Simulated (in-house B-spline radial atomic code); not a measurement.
Ionisation energies with and without relativity, with size and susceptibility from the Dirac run. Dirac energy differences include first-order Breit, QED and recoil terms. NIST's values go from ground level to ground level; the uncertainty of those that are theory runs from under 0.1 % in few-electron ions to several per cent in heavy many-electron ones. Computed with a radial B-spline atomic code at the basis-set limit: non-relativistic Hartree-Fock and Dirac-Hartree-Fock, averages of the configuration (point nuclei without relativity, finite nuclei with it).

| ion | configuration | configuration after | ionisation non-relativistic (eV) | ionisation Dirac Breit and QED (eV) | tabulated value (eV) | tabulated kind | radius at density 0.001 (bohr) | diamagnetic susceptibility (10⁻⁶ cm³/mol) |
| --- | --- | --- | --- | --- | --- | --- | --- | --- |
| B2+ | [He] 2s1 | 1s2 | 37.82 | 37.82 | 37.93059 | measured | 2.865 | -2.7008 |
| Ti2+ | [Ar] 3d2 | [Ar] 3d1 | ? | ? | ? | measured | ? | ? |
| Cd2+ | [Kr] 4d10 | [Kr] 4d9 | 36.69 | 36.10 | 37.468 | measured | 3.186 | -23.077 |
| Nd2+ | [Xe] 4f4 | [Xe] 4f3 | 22.05 | 18.68 | 22.09 | semi-empirical | 3.578 | -33.099 |
| W2+ | [Xe] 4f14 5d4 | [Xe] 4f14 5d3 | 24.90 | 23.97 | 26 | semi-empirical | 3.721 | -33.04 |
| Au2+ | [Xe] 4f14 5d9 | [Xe] 4f14 5d8 | ? | ? | ? | tabulated theory | ? | ? |
| Hg2+ | [Xe] 4f14 5d10 | [Xe] 4f14 5d9 | 35.02 | 33.74 | 34.49 | measured | 3.408 | -32.877 |
| At2+ | [Xe] 4f14 5d10 6s2 6p3 | [Xe] 4f14 5d10 6s2 6p2 | ? | ? | ? | semi-empirical | ? | ? |
| Th2+ | [Rn] 5f1 6d1 | [Rn] 5f1 | 17.78 | 16.61 | 18.32 | semi-empirical | 4.167 | -50.204 |
| Bk2+ | [Rn] 5f9 | [Rn] 5f8 | 28.55 | 20.97 | 21.6 | semi-empirical | 3.595 | -43.029 |

Q: Fill in the row of Ti2+.

A: ionisation non-relativistic (eV): 25.67; ionisation Dirac Breit and QED (eV): 25.52; tabulated value (eV): 27.49171; radius at density 0.001 (bohr): 3.107; diamagnetic susceptibility (10⁻⁶ cm³/mol): -13.074.

Q: Fill in the row of Au2+.

A: ionisation non-relativistic (eV): 33.31; ionisation Dirac Breit and QED (eV): 32.09; tabulated value (eV): 30; radius at density 0.001 (bohr): 3.464; diamagnetic susceptibility (10⁻⁶ cm³/mol): -33.095.

Q: Fill in the row of At2+.

A: ionisation non-relativistic (eV): 26.46; ionisation Dirac Breit and QED (eV): 27.08; tabulated value (eV): 26.58; radius at density 0.001 (bohr): 4.059; diamagnetic susceptibility (10⁻⁶ cm³/mol): -43.429.

Timing: 40 timed runs behind this took 0.02 to 2.4 s of wall time each (median 0.22 s), on one thread (processor not recorded).
